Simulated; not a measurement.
Reaction (formal exchange of groups at the Se–C bond): `C[Se]CF` + `BC` → `CB[Se]CF` + CH₄

Program: an electronic-structure code. Geometries: PBE0-D4/def2-TZVP. ΔE: electronic, gas phase. CBS: MP2 limit from def2 TZ/QZ plus the TZ coupled-cluster correction, frozen cores. This one scheme is used for every species. Functionals use def2-TZVPP. For Se outer-core shells are correlated without core-valence functions, which leaves a few kJ/mol of doubt a bond. Scalar relativity is left out up to krypton. One conformer a species, not always the lowest.

`C[Se]CF`:

```xyz
9

C    -0.677   -1.288    0.047
Se   -0.742    0.405    0.997
C     0.677    1.277    0.023
F     0.312    1.627   -1.256
H    -1.452   -1.921    0.476
H     0.295   -1.762    0.184
H    -0.883   -1.128   -1.009
H     1.538    0.610   -0.040
H     0.932    2.181    0.579
```

`BC`:

Z-matrix (Å, degrees):
```
C
B 1 1.548
H 1 1.091 2 115.2
H 1 1.105 2 103.3 3 -114.8
H 1 1.091 2 115.2 3 130.4
H 2 1.199 1 120.9 3 -157.0
H 2 1.199 1 120.9 3 26.7
```

`CB[Se]CF`:

```xyz
11

C     1.637   -0.217   -1.421
B     0.401    0.138   -0.546
Se    0.053   -0.787    1.093
C    -1.604    0.091    1.633
F    -2.700   -0.619    1.223
H     2.248    0.680   -1.578
H     2.278   -1.009   -1.031
H     1.297   -0.511   -2.421
H    -0.371    1.001   -0.851
H    -1.613    0.150    2.722
H    -1.627    1.082    1.179
```

CH₄:

Z-matrix (Å, degrees):
```
C
H 1 1.090
H 1 1.090 2 109.5
H 1 1.090 2 109.5 3 -120.0
H 1 1.090 2 109.5 3 120.0
```

```csv
level,ΔE (kJ/mol)
ωB97M-V,-138.6
MP2/CBS(def2),-146.1
```

**Question.** What does CCSD(T)/CBS give? (Estimate.)

**Answer.** The calculation gave: -143.3 kJ/mol. The listed levels differ from it by 4.7, -2.8 kJ/mol.

Largest T1 diagnostic among the species: 0.012.

In def2-TZVPP, CCSD(T) changes the Hartree–Fock value by −15.9 kJ/mol (the triples alone add −3.3 kJ/mol) and MP2 changes it by −18.7 kJ/mol.

CCSD(T)/CBS has its own doubt, a few kJ/mol and more with outer-core shells, so smaller differences from it don't rank the levels.

Wall-clock times of runs on species here (5 to 11 atoms): PBE0-D4/def2-TZVPP single point (4 runs), 0.25 to 3.7 s each; B97M-V/def2-TZVPP single point (3 runs), 1 to 9 s each; wB97M-V/def2-TZVPP single point (4 runs), 0.9 to 14 s each; PBE0-D4/def2-TZVP relaxation (4 runs), 0.85 to 36 s each; PBE0-D4/def2-TZVP vibrational analysis (3 runs), 1.7 s to 1.8 min each; CCSD(T)/def2-TZVPP single point (4 runs), 0.55 s to 5.4 min each. They ran on 2 to 4 threads of Arm Neoverse V1 (where recorded). Some hosts were shared, so the times are rough. The program was a development build.
